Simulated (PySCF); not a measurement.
Q: Give a PBE0-D3(BJ)/def2-SVP geometry of InChI=1S/C5H7FO/c1-4-2-5(6)3-7-4/h2,5H,3H2,1H3/t5-/m0/s1.

A: 
```
atom  x, y, z in Å
C1     2.0946   -0.4461   -0.3654
C2     0.6641   -0.1411   -0.1315
C3    -0.1142    0.8488   -0.6052
C4    -1.4419    0.7564    0.0621
F5    -1.6017    1.7463    1.0269
C6    -1.3475   -0.6221    0.7119
O7     0.0270   -0.9930    0.7042
H8     2.2096   -1.4562   -0.7880
H9     2.5470    0.2858   -1.0452
H10    2.6386   -0.4314    0.5920
H11    0.2011    1.6463   -1.2743
H12   -2.3111    0.8445   -0.6100
H13   -1.9108   -1.3749    0.1367
H14   -1.7162   -0.6005    1.7469
```

Orientation and origin are arbitrary. Atoms count from 1 in this order. The 5-membered ring C2–C3–C4–C6–O7 has internal angles of 101.1° to 114.1° (sum 537°, against 540° for a flat polygon); it is slightly puckered (a soft mode that the optimisation may not have finished), 0.07 Å rms from its mean plane, widest ring torsion 16°. The C–C distances run from 1.345 Å (C2=C3, drawn double) to 1.527 Å (C4–C6, drawn single), a spread of 0.182 Å. The C–O distances run from 1.353 Å (C2–O7, drawn single) to 1.424 Å (C6–O7, drawn single), a spread of 0.071 Å. O7 (cyclic ether oxygen) is bent (angle 107.1°).

Bonds between heavy atoms (Å): C1–C2 1.481, C2=C3 1.345, C3–C4 1.489, C4–F5 1.391, C4–C6 1.527, C6–O7 1.424, C2–O7 1.353.

Computed, not measured: PBE0-D3(BJ)/def2-SVP geometry optimisation, gas phase (PySCF 2.14.0).

Point group: C1 (no symmetry element, even within 0.4 Å). Not checked by PBE0-D3(BJ)/def2-SVP frequencies. The numbers are those of one conformer (C2–C3–C4–F5 105°, C3–C4–C6–O7 16°, C4–C6–O7–C2 -14°, C1–C2–O7–C6 -175°).

The PBE0-D3(BJ)/def2-SVP geometry optimisation behind this (14 atoms in its input) needed 61 s of wall time on one thread (processor not recorded).
